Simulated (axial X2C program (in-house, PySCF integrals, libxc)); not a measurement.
# Working with the constants of At₂

A bond curve at the PBE0 level, 2c, was computed with an axial X2C code built on PySCF integrals (basis At dyall-cv3z [12s14p10d5f1g] (cores contracted in-house)) for the state Ω = 0 (closed shell). Its fit gives Re = 2.9791 Å, ωe = 120.6 cm⁻¹, ωexe = 0.261 cm⁻¹ and αe = 4.909e-05 cm⁻¹; the masses are 209.9871 and 209.9871 u. Two-component means X2C with spin–orbit coupling and atomic mean-field Coulomb and Gaunt terms.

Problem. Find the reduced mass, Be and the force constant.

Solution. From the PBE0 values: μ = 104.9935 u. Be = 16.8576/(μ Re²) = 0.01809 cm⁻¹. k = 5.8918×10⁻⁷ μ ωe² = 0.9 mdyn/Å.

Problem. A Morse curve ties αe to the other constants (Pekeris). How well does that hold?

Solution. αe(Morse) = 6Be²/ωe × (√(ωexe/Be) − 1) = 4.556e-05 cm⁻¹; the PBE0 curve gives 4.909e-05 cm⁻¹, a ratio of 0.93.

Problem. Give B0 and the most populated J at 300 K (kT = 208.5 cm⁻¹).

Solution. B0 = Be − αe/2 = 0.01807 cm⁻¹; J(max) ≈ √(kT/2B0) − 1/2 = 75.5, so J = 75, nuclear-spin weights apart.

Problem. Estimate the centrifugal constant by the Kratzer relation.

Solution. D = 4Be³/ωe² = 1.63e-09 cm⁻¹.

Problem. Where do the fundamental and the first overtone lie?

Solution. ν(1←0) = ωe − 2ωexe = 120.1 cm⁻¹; ν(2←0) = 2ωe − 6ωexe = 239.6 cm⁻¹.

The state is a single determinant with fixed occupations, the lowest that a limited PBE0 search found.

Timing: the run behind this (2 atoms in its input) took 7.6 s of wall time on 2 threads of AMD EPYC 9R45 (Zen 5). The host was shared with other jobs.
